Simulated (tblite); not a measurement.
Isomers of C7H10F2. Calculated harmonic vibrations of the isolated species, GFN2-xTB (tblite), most abundant isotopes, no scaling. Errors from tens to a few hundred cm⁻¹ against measured bands are possible. One conformer each.

Electronic energies: GFN2-xTB at the same geometries; isomer energies are rough at this level and their order can be wrong.

```
                   SMILES  electronic energy, lowest = 0 (kJ/mol)
         CC/C=C(/C=C/F)CF                                   129.4
 FC(F)[C@@]12CCC[C@@H]1C2                                     0.0
F[C@H]1CC2(C[C@H](F)C2)C1                                    33.2
```

Question: How do GFN2-xTB zero-point energies change the relative energies?

Answer: 
```tsv
SMILES	ZPE (kJ/mol)	of it from modes above 1550 cm⁻¹	electronic (kJ/mol)	with ZPE, lowest = 0 (kJ/mol)	lowest mode (cm⁻¹)	rings
FC(F)[C@@]12CCC[C@@H]1C2	410.3	180.3	0.0	0.0	49	2
F[C@H]1CC2(C[C@H](F)C2)C1	408.1	179.9	33.2	31.0	47	2
CC/C=C(/C=C/F)CF	398.3	201.0	129.4	117.4	17	0
```

The zero-point energies span 12.0 kJ/mol, from `CC/C=C(/C=C/F)CF` to `FC(F)[C@@]12CCC[C@@H]1C2`. The order is unchanged.

Time and hardware: one of the runs behind this, the GFN2-xTB harmonic vibrations run (19 atoms in its input), took 0.46 s (wall time) on one thread of Intel Xeon 6975P-C, with a peak memory of 0.18 GiB. The host was shared with other jobs.
